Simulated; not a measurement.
Reading a saddle point

A first-order saddle point of CH7NOSn, closed shell, PBE0-D4/def2-TZVP, with one imaginary mode of 330i cm⁻¹:

```json
{"atom": "Sn1", "x (Å)": "-0.3441", "y (Å)": "-0.3245", "z (Å)": "1.5624"}
{"atom": "O2", "x (Å)": "0.0155", "y (Å)": "0.7006", "z (Å)": "-0.3962"}
{"atom": "C3", "x (Å)": "-0.3566", "y (Å)": "0.2228", "z (Å)": "-1.6798"}
{"atom": "N4", "x (Å)": "1.5559", "y (Å)": "-0.4912", "z (Å)": "1.1835"}
{"atom": "H5", "x (Å)": "0.9653", "y (Å)": "0.3522", "z (Å)": "-0.0577"}
{"atom": "H6", "x (Å)": "-1.4182", "y (Å)": "-1.5119", "z (Å)": "0.9602"}
{"atom": "H7", "x (Å)": "-1.1762", "y (Å)": "0.7540", "z (Å)": "2.6053"}
{"atom": "H8", "x (Å)": "-0.2573", "y (Å)": "-0.8652", "z (Å)": "-1.7481"}
{"atom": "H9", "x (Å)": "0.2745", "y (Å)": "0.6888", "z (Å)": "-2.4397"}
{"atom": "H10", "x (Å)": "-1.3942", "y (Å)": "0.4993", "z (Å)": "-1.8682"}
{"atom": "H11", "x (Å)": "2.1354", "y (Å)": "-0.0248", "z (Å)": "1.8786"}
```

Basis: def2-TZVPP and def2-QZVPP; cores frozen in the correlated methods. Filled d shells of the heavier atoms are correlated. Core potentials replace the inner electrons of the atoms past krypton. The def2 sets are not built for correlating such inner shells, so the correlated values are less sure here. Extrapolation: Hartree–Fock as exp(−7.88 √X), correlation as X^−2.97.

Q: Which contacts change along the imaginary mode, and what lies on either side? (A judgement: the text doesn't fix the answer.)

A: Computed: The step is CH₇NOSn ([CH3][O][SnH2][NH2]) → SnNH₃ ([NH][SnH2]) + CH₄O ([CH3][OH]) (still joined by a long Sn–O bond), with the molecules in contact on both sides. Shortening one way: O2–H5; lengthening the same way: Sn1–O2, N4–H5.
```json
{"pair": "O2–H5", "one side (Å)": "3.63", "saddle (Å)": "1.07", "other side (Å)": "0.99"}
{"pair": "Sn1–O2", "one side (Å)": "1.97", "saddle (Å)": "2.24", "other side (Å)": "2.35"}
{"pair": "N4–H5", "one side (Å)": "1.01", "saddle (Å)": "1.61", "other side (Å)": "2.00"}
```

Q: Which side is lower, and how far does the saddle lie above each? (An estimate is asked for; the value comes from the calculation.)

A: By the calculation: The side with Sn1–O2, N4–H5 short is lower by 2.047 eV; the saddle lies 2.111 eV above it and 0.064 eV above the other (CCSD(T) at an estimated basis limit (MP2 extrapolated from triple and quadruple zeta, plus CCSD(T) − MP2 in triple zeta); electronic energies).

No T1 diagnostic of these runs exceeds 0.020.

Labels in which every atom is bracketed show which atoms are joined, not bond orders.

For scale, one of the runs: CCSD(T)/def2-TZVPP, 241 basis functions, launched by `dft run in.yaml --threads 8 --pin off --events-out ev --progress --plain --max-ram 19148MiB`. The run took 54 s on 8 CPU threads of an Intel Xeon Platinum 8488C (shared host), with 5.4 GiB of host memory at its peak.
